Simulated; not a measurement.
Input file:

```yaml
crystal:
  periodic: [false, false, false]
  atoms:
    - { symbol: B, position_ang: [0.8389, -2.2021, -1.2219] }
    - { symbol: Si, position_ang: [0.9774, -0.851, 0.1842] }
    - { symbol: C, position_ang: [-0.6033, 0.131, 0.3231] }
    - { symbol: S, position_ang: [-2.0284, -0.6752, 0.7577] }
    - { symbol: C, position_ang: [-0.5505, 1.4092, 0.118] }
    - { symbol: C, position_ang: [-0.5341, 2.719, -0.067] }
    - { symbol: H, position_ang: [-0.1929, -2.2229, -1.8381] }
    - { symbol: H, position_ang: [1.722, -2.8703, -1.4931] }
    - { symbol: H, position_ang: [1.2543, -1.5185, 1.4986] }
    - { symbol: H, position_ang: [1.34849, -2.94863, -0.47899] }
    - { symbol: H, position_ang: [-1.8869, -0.5111, 2.1607] }
    - { symbol: H, position_ang: [0.4006, 3.196, -0.3596] }
    - { symbol: H, position_ang: [-1.4824, 3.3123, 0.0623] }
basis:
  gaussian: { orbitals: def2-SVP }
hamiltonian:
  xc: b3lyp
  dispersion: d4
relax:
  f_tol: 0.02
  max_steps: 50
```

Run as:

```bash
$ dft run input.yaml --threads 2 --pin off --max-ram 3072MiB --backend cpu --events-out ev --progress --plain --runs-dir out
```

Hardware: 2 threads of Intel(R) Xeon(R) 6975P-C (Granite Rapids) (shared host).

Problem. Roughly how long does this run take, and how much memory?

Solution. 120 s, with a peak of 0.34 GiB, for 48 ionic steps.
